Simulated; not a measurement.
Isoelectronic series with 58 electrons, each ion in its NIST ground configuration. Calculated with a radial shooting solver on a logarithmic mesh with Libxc functionals: Dirac Kohn-Sham, PBEsol, spin-unpolarised, spherical densities, point nucleus; open shells fill j = l - 1/2 first. Total energies (hartree) and orbital eigenvalues (eV) (* marks an orbital that is empty in some or all of the ions):

Ce: configuration [Xe] 4f1 5d1 6s2; E (hartree) -8861.8321; 4f7/2* -5.1821; 4f5/2 -5.5138; 4d5/2 -108.8012
Dy8+: configuration [Kr] 4d10 4f8 5s2 5p2; E (hartree) -12146.6375; 4f7/2* -124.8795; 4f5/2 -125.9528; 4d5/2 -275.4966
W16+: configuration [Kr] 4d10 4f11 5s1; E (hartree) -16069.6983; 4f7/2* -374.3081; 4f5/2 -377.0595; 4d5/2 -579.9538
Pb24+: configuration [Kr] 4d10 4f12; E (hartree) -20677.8038; 4f7/2* -747.4812; 4f5/2 -753.3420; 4d5/2 -1011.317
Th32+: configuration [Kr] 4d10 4f12; E (hartree) -26033.7712; 4f7/2* -1244.185; 4f5/2 -1255.206; 4d5/2 -1567.546
Cf40+: configuration [Kr] 4d10 4f12; E (hartree) -32234.8346; 4f7/2* -1851.443; 4f5/2 -1870.247; 4d5/2 -2236.544

Time and hardware: 6 timed runs behind this took 0.12 to 2.8 s of wall time each (median 0.12 s), on one thread of Arm Neoverse V2. The hosts were shared, so the times are rough.
